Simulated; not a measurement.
Basis sets compared for diborane mono Et (C2H10B2). Charge 0, multiplicity 1. Geometry PBE0-D4/def2-SVP. The program on 2 threads of Arm Neoverse V1 on a shared host; times are rough, and most runs start from earlier orbitals.

```xyz
14

B     0.6392    0.7904    0.2842
B    -0.3676    1.4942   -0.9990
C     0.5178   -0.6964    0.8023
C    -0.5323   -1.5981    0.1673
H     1.4587    1.5380    0.7628
H    -0.5458    1.4392    0.2996
H    -1.2138    0.8285   -1.5385
H    -0.1797    2.6425   -1.3081
H     0.7778    0.8574   -1.0579
H     0.3654   -0.6374    1.8964
H     1.5235   -1.1468    0.7044
H    -0.3701   -1.7116   -0.9162
H    -0.5247   -2.6075    0.6071
H    -1.5483   -1.1925    0.2957
```

Another isomer (singlet) lies 0.51 eV lower at PBE0-D4/def2-TZVP; other spin states weren't run for this one.

Binding counts from free atoms (B doublet, C triplet, H doublet) in the same basis, without a counterpoise term.

```
           level  functions  energy (Eh)  HOMO (eV)  LUMO (eV)  binding per atom (eV)  wall time
 PBE-D4/def2-SVP        106    -131.6018      -7.25      -1.49                   3.79      1.4 s
PBE0-D4/def2-SVP        106    -131.6453      -8.67      -0.50                   3.78      1.6 s
```

**Question.** Estimate the rows for PBE-D4/def2-TZVP (with forces), PBE0-D4/def2-TZVP.

**Answer.** 
```json
{"level": "PBE-D4/def2-TZVP (with forces)", "functions": "184", "energy (Eh)": "-131.7470", "HOMO (eV)": "-7.34", "LUMO (eV)": "-1.57", "binding per atom (eV)": "3.77", "wall time": "3.3 s"}
{"level": "PBE0-D4/def2-TZVP", "functions": "184", "energy (Eh)": "-131.7845", "HOMO (eV)": "-8.70", "LUMO (eV)": "-0.56", "binding per atom (eV)": "3.75", "wall time": "3 s"}
```
